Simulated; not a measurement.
Reactions of CH₈OSiSn (`O[CH]([SiH3])[SnH3]`).

Calculated with an electronic-structure code (gas phase, PBE0-D4/def2-TZVP geometries, no zero-point term in ΔE). CCSD(T)/CBS adds triple-zeta CCSD(T) − MP2 to the extrapolated MP2 energy (def2 sets, frozen cores). This one scheme is used for every species. Functionals use def2-TZVPP. B3LYP here is the variant with VWN-RPA as its local correlation; programs differ in this. Elements past krypton have def2 core potentials. For Br, Sn, Te outer-core shells are correlated without core-valence functions, which leaves a few kJ/mol of doubt a bond. Scalar relativity is left out up to krypton. One conformer a species, not always the lowest.

```tsv
reaction	CCSD(T)/CBS(def2) (eV)
`O[CH]([SiH3])[SnH3]` + `CSCS` → `CSC([SiH3])S` + `O[CH2][SnH3]`	0.04
`O[CH]([SiH3])[SnH3]` + `CS[SiH2]S` → `S[SiH2][SnH3]` + `CSC(O)[SiH3]`	0.52
`O[CH]([SiH3])[SnH3]` + `C[SiH2][TeH]` → `C[SiH2][Te][SiH3]` + `O[CH2][SnH3]`	?
`O[CH]([SiH3])[SnH3]` + `C=C[SiH2]Br` → `C=C[SiH2][SnH3]` + `OC([SiH3])Br`	0.85
`O[CH]([SiH3])[SnH3]` + `O[Si]O` → `O[Si]O[SiH3]` + `O[CH2][SnH3]`	?
`O[CH]([SiH3])[SnH3]` + `BCC#C` → `BC([SiH3])C#C` + `O[CH2][SnH3]`	?
`O[CH]([SiH3])[SnH3]` + `C=C[SiH](C)O` → `C=C[SiH](C)O[SiH3]` + `O[CH2][SnH3]`	-1.17
`O[CH]([SiH3])[SnH3]` + `BC(F)[SiH2]F` → `F[SiH2][CH](F)[SnH3]` + `BC(O)[SiH3]`	0.02
`O[CH]([SiH3])[SnH3]` + H–F → `OC(F)[SiH3]` + `[SnH4]`	0.43
`O[CH]([SiH3])[SnH3]` + `OCO` → `OCO[SiH3]` + `O[CH2][SnH3]`	-0.82
```

(1) Fill in the missing values. (Best estimate.)

Largest T1 diagnostic: 0.015, for `O[Si]O`.

## Answers

(1) Computed: `O[CH]([SiH3])[SnH3]` + `C[SiH2][TeH]` → `C[SiH2][Te][SiH3]` + `O[CH2][SnH3]`: -0.74 eV; `O[CH]([SiH3])[SnH3]` + `O[Si]O` → `O[Si]O[SiH3]` + `O[CH2][SnH3]`: -1.05 eV; `O[CH]([SiH3])[SnH3]` + `BCC#C` → `BC([SiH3])C#C` + `O[CH2][SnH3]`: -0.22 eV.

Wall times of runs on species here (2 to 16 atoms): PBE0-D4/def2-TZVPP single point (26 runs), 0.15 to 8 s each on 2 to 4 threads, plus one NVIDIA H100 GPU for one of the runs; PBE0-D4/def2-TZVP vibrational analysis (19 runs), 1.2 s to 7.6 min each on 2 to 4 threads, plus one NVIDIA H100 GPU for one of the runs. They ran on various AMD EPYC, Arm Neoverse and Intel Xeon processors (where recorded). Some hosts and some GPUs were shared, so the times are rough. The program was a development build.
